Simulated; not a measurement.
Reactions of `[SiH3]C#CC=S`.

Isolated molecules relaxed with PBE0-D4/def2-TZVP; ΔE leaves out vibrations. CCSD(T)/CBS adds triple-zeta CCSD(T) − MP2 to the extrapolated MP2 energy (def2 sets, frozen cores). This one scheme is used for every species, atoms too. Double bonds are as drawn, so ΔE can hold a change between cis and trans. Open shells (•) are unrestricted, without spin–orbit coupling. Spin–orbit coupling would lower the free atoms: a little for C, S, Si. Bonds to Br, Ge are less sure, by a few kJ/mol each and by 10 to 20 or more in all where they break to atoms, as the def2 sets lack core-valence functions. Scalar relativity is left out up to krypton. Each species was taken in one conformer, which may not be the lowest.

```json
{"reaction": "`[SiH3]C#CC=S` + CH₄ → `CC#CC=S` + SiH₄", "HF/CBS(def2) (kJ/mol)": "53", "CCSD(T)/CBS(def2) (kJ/mol)": "60"}
{"reaction": "`[SiH3]C#CC=S` + `N[SiH](F)Br` → `F[SiH](Br)N[SiH3]` + `C#CC=S`", "HF/CBS(def2) (kJ/mol)": "-18", "CCSD(T)/CBS(def2) (kJ/mol)": "-15"}
{"reaction": "`[SiH3]C#CC=S` + `C/N=C\\N` → `C/N=C/N[SiH3]` + `C#CC=S`", "HF/CBS(def2) (kJ/mol)": "-28", "CCSD(T)/CBS(def2) (kJ/mol)": "-24"}
{"reaction": "`[SiH3]C#CC=S` + `C[SiH](O)Cl` → `C[SiH](Cl)OC=S` + `C#C[SiH3]`", "HF/CBS(def2) (kJ/mol)": "19", "CCSD(T)/CBS(def2) (kJ/mol)": "30"}
{"reaction": "`[SiH3]C#CC=S` + GeH₄ → `[SiH3]C#[C][GeH3]` + `C=S`", "HF/CBS(def2) (kJ/mol)": "-28", "CCSD(T)/CBS(def2) (kJ/mol)": "-20"}
{"reaction": "`[SiH3]C#CC=S` → `C#C[SiH]1CS1`", "HF/CBS(def2) (kJ/mol)": "-76", "CCSD(T)/CBS(def2) (kJ/mol)": "-95"}
{"reaction": "`[SiH3]C#CC=S` + `[SiH3]S` → `[SiH3]C#CS[SiH3]` + `C=S`", "HF/CBS(def2) (kJ/mol)": "33", "CCSD(T)/CBS(def2) (kJ/mol)": "31"}
{"reaction": "`[SiH3]C#CC=S` + `CCN` → `CCNC=S` + `C#C[SiH3]`", "HF/CBS(def2) (kJ/mol)": "-58", "CCSD(T)/CBS(def2) (kJ/mol)": "-45"}
{"reaction": "`[SiH3]C#CC=S` + `NB(O)Cl` → `NB(Cl)O[SiH3]` + `C#CC=S`", "HF/CBS(def2) (kJ/mol)": "-56", "CCSD(T)/CBS(def2) (kJ/mol)": "-42"}
{"reaction": "`[SiH3]C#CC=S` → 3 C• + 4 H• + S• + Si•", "HF/CBS(def2) (kJ/mol)": "2498", "CCSD(T)/CBS(def2) (kJ/mol)": "3486"}
```

Largest T1 diagnostic: 0.016, for `C=S`.

Wall-clock times of runs on species here (4 to 13 atoms): PBE0-D4/def2-TZVP relaxation (22 runs), 0.85 s to 2 min each; PBE0-D4/def2-TZVP vibrational analysis (17 runs), 1.7 s to 11 min each. They ran on 2 to 4 threads of various AMD EPYC, Arm Neoverse and Intel Xeon processors (where recorded). Some hosts were shared with other jobs. The program was a development build.
